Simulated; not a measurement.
Input:

Input:
```yaml
crystal:
  periodic: [false, false, false]
  atoms:
    - {symbol: C, position_ang: [-0.55248586, 1.40040833, -0.53782509]}
    - {symbol: C, position_ang: [-0.40434339, -0.11930474, -0.32460386]}
    - {symbol: C, position_ang: [-1.71299460, -0.72503629, 0.18494553]}
    - {symbol: C, position_ang: [0.72791941, -0.45537738, 0.59088577]}
    - {symbol: N, position_ang: [2.02834454, -0.20231928, 0.14592625]}
    - {symbol: H, position_ang: [0.38387242, 1.83811911, -0.88521767]}
    - {symbol: H, position_ang: [-0.82380145, 1.89040471, 0.40055380]}
    - {symbol: H, position_ang: [-1.33149782, 1.61966513, -1.27283730]}
    - {symbol: H, position_ang: [-0.18544736, -0.56381516, -1.30672648]}
    - {symbol: H, position_ang: [-1.63735214, -1.80937614, 0.27681394]}
    - {symbol: H, position_ang: [-2.54077600, -0.49205554, -0.48758116]}
    - {symbol: H, position_ang: [-1.96270101, -0.32111035, 1.16985199]}
    - {symbol: H, position_ang: [0.58287662, -0.34778507, 1.66049038]}
    - {symbol: H, position_ang: [2.20603127, -0.47038234, -0.81294626]}
    - {symbol: H, position_ang: [2.76181029, -0.53156906, 0.75570083]}
basis:
  gaussian:
    orbitals: def2-TZVP
hamiltonian:
  xc: b3lyp
  dispersion: d3bj
magnetization: {spin_polarized: true, initial_magnetization: 1}
phonons: {temperatures: {t_min: 298.15, t_max: 298.15, t_step: 100}}
```

Q: Predict the final energy.

A: -213.25362 Eh (B3LYP-D3(BJ)/def2-TZVP). The basis has 215 functions.

It need not be the lowest isomer of its formula.
